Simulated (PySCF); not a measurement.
Input for PySCF:
```python
from pyscf import gto, scf, dft

mol = gto.M(
    atom='''
C    -0.059275    1.156018    0.011080
S    -0.042901   -0.665262   -0.006996
H     2.606688   -0.928947    0.011692
H    -1.103113    1.452306    0.005641
H     0.424446    1.517500    0.913197
H     0.438843    1.535384   -0.875729
''',
    basis='6-31g',
    charge=0,
    spin=0,
    verbose=4,
)

mf = dft.RKS(mol)
mf.xc = 'b3lyp'
mf.kernel()
mf.analyze()
```

Q: What does this run give for the nuclear repulsion energy, HOMO energy, number of basis functions, total energy, HOMO-LUMO gap, dipole moment?

A: 
The nuclear repulsion energy is 52.6951 Eh, the HOMO energy is -6.58 eV and the number of basis functions is 30. The total energy is -11932.9147 eV and the HOMO-LUMO gap is 2.00 eV. The dipole moment comes out as 1.99 D. These values are for methanethiol with its S–H bond stretched to twice its length, not for the equilibrium molecule. The run is a closed-shell one, and a broken-symmetry unrestricted solution, which may lie lower at this stretch, was not tried.
